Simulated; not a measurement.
The numbers below are computed, except where a source is named.
The nuclear charge of the bohrium ion Bh+ is varied continuously with 106 electrons held in [Rn] 5f14 6d4 7s2. Level of theory: Dirac Kohn-Sham, PBE, spin-unpolarised, spherical densities, point nucleus; open shells are shared between the two j in proportion to 2j + 1 (a radial shooting solver on a logarithmic mesh with Libxc functionals). By the Hellmann-Feynman theorem dE/dZ = E(electron-nucleus)/Z, the electronic potential at the nucleus.

Z      E (hartree)  E(electron-nucleus)/Z (hartree)   HOMO  e(HOMO) (eV)  <r> HOMO (bohr)
106.5  -41353.8771                         -1056.72  6d5/2        -7.417            2.266
106.6  -41459.6587                         -1058.91  6d5/2        -8.341            2.233
106.7  -41565.6587                         -1061.09  6d5/2        -9.287            2.202
106.8  -41671.8778                         -1063.29  6d5/2       -10.255            2.172
106.9  -41778.3167                         -1065.49  6d5/2       -11.244            2.145
107    -41884.9759                         -1067.70  6d5/2       -12.253            2.118
107.1  -41991.8561                         -1069.91  6d5/2       -13.282            2.094
107.2  -42098.9578                         -1072.13  6d5/2       -14.330            2.070
107.3  -42206.2819                         -1074.35  6d5/2       -15.397            2.047
107.4  -42313.8289                         -1076.59  6d5/2       -16.482            2.025
107.5  -42421.5994                         -1078.82  6d5/2       -17.585            2.004
107.6  -42529.5942                         -1081.07  6d5/2       -18.705            1.984
107.7  -42637.8139                         -1083.32  6d5/2       -19.841            1.965
107.8  -42746.2592                         -1085.58  6d5/2       -20.995            1.947
107.9  -42854.9308                         -1087.85  6d5/2       -22.165            1.929
108    -42963.8294                         -1090.12  6d5/2       -23.350            1.912

The central difference of E at Z = 107 is -1067.697 hartree, to compare with the third column; the second derivative is -22.1 hartree.

Cost: 16 timed runs behind this took 0.29 to 0.32 s of wall time each (median 0.31 s), on one thread (processor not recorded).
